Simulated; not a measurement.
Starting geometry of a relaxation: CH2(SiH3)2, start shape: trigonal monopyramidal, second arrangement of the ligands; pre-relaxed with PBE0/def2-TZVP. The geometry shown is the pre-relaxed one.

```xyz
11

C     -0.5792     0.0000    -0.5374
Si    -0.9025     0.0000     1.3065
H     -2.3616     0.0000     1.6017
H     -0.2962    -1.2063     1.9310
H     -0.2962     1.2063     1.9310
Si     1.2503     0.0000    -0.9781
H      2.0937     0.0000     0.2494
H      1.6027    -1.2072    -1.7720
H      1.6027     1.2072    -1.7720
H     -1.0570     0.8788    -0.9802
H     -1.0570    -0.8788    -0.9802
```
Charge 0, spin multiplicity 1.

Level of theory: frozen-core MP2/def2-TZVP, restricted.

After 4 energy evaluations the energy has fallen by 0.36 kJ/mol and the intended bonds are there, in a shape that is tetrahedral. The end point (Cs): first-order saddle, 123i cm⁻¹. The lowest imaginary mode moves mainly H8, H9, H7. The symmetry of the start probably held the run here.
Pushed off the saddle, the structure relaxes by a further 4.95 kJ/mol and now the bonds are those of the previous point, in a shape that is tetrahedral (now against before: another conformation, H–Si–C–Si torsions 60/180° against 0/60/120/180°). The end point (C2v): minimum.

Final distances C1–Si2 1.875 Å, C1–Si6 1.875 Å, C1–H10 1.095 Å, C1–H11 1.095 Å; angles at C1 107, 109, 109, 109, 109, 115°.

Bonds are judged by distance (1.2 times the sum of covalent radii, 1.32 for bridging hydrogen, 1.5 where pieces are held stiffly; atoms across a flat four-ring of two O, N, S or halogen bridges, and doubly bridged s-block atoms, are not joined).
